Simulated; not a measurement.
The numbers below are computed, except where a source is named.
Q: At, configuration [Hg] 6p5. Code: a radial shooting solver on a logarithmic mesh with Libxc functionals. Model: Dirac Kohn-Sham, OLYP, spin-unpolarised, spherical densities, finite nucleus; open shells fill j = l - 1/2 first; Fermi nuclear charge, rms radius 5.5391 fm. Some entries of the table are withheld. Estimate them.

orbital  occ.  eigenvalue (hartree)  <r> (bohr)  <1/r> (bohr^-1)
1s1/2       2             -3515.543     0.01529            107.1
2s1/2       2             -637.0807     0.06360            26.67
2p1/2       2             -613.0230     0.05196            26.63
2p3/2       4             -517.5101     0.06125            20.80
3s1/2       2             -155.4687      0.1653            9.767
3p1/2       2             -144.4965      0.1559            9.682
3p3/2       4             -122.9580      0.1728            8.150
3d3/2       4             -104.9902      0.1497            8.054
3d5/2       6             -100.4545      0.1548            7.722
4s1/2       2                   (1)      0.3631            4.165
4p1/2       2             -31.78444      0.3631            4.057
4p3/2       4             -26.39853      0.3981            3.527
4d3/2       4             -18.54448      0.3997            3.338
4d5/2       6             -17.53849      0.4107            3.221
4f5/2       6              -7.29028      0.4142            2.910
4f7/2       8              -7.05044      0.4201            2.866
5s1/2       2              -6.82746      0.7889            1.772
5p1/2       2              -5.09824      0.8339            1.654
5p3/2       4              -3.99833      0.9195            1.460
5d3/2       4              -1.53371       1.100            1.200
5d5/2       6              -1.38875       1.137            1.156
6s1/2       2              -0.69663       1.955              (2)
6p1/2       2              -0.31482       2.368           0.5449
6p3/2       3              -0.20506       2.764           0.4629

A: 
(1) 4s1/2 eigenvalue (hartree): -36.61266
(2) 6s1/2 <1/r> (bohr^-1): 0.6652

Time and hardware: the calculation behind this took 0.18 s of wall time on one thread (processor not recorded).
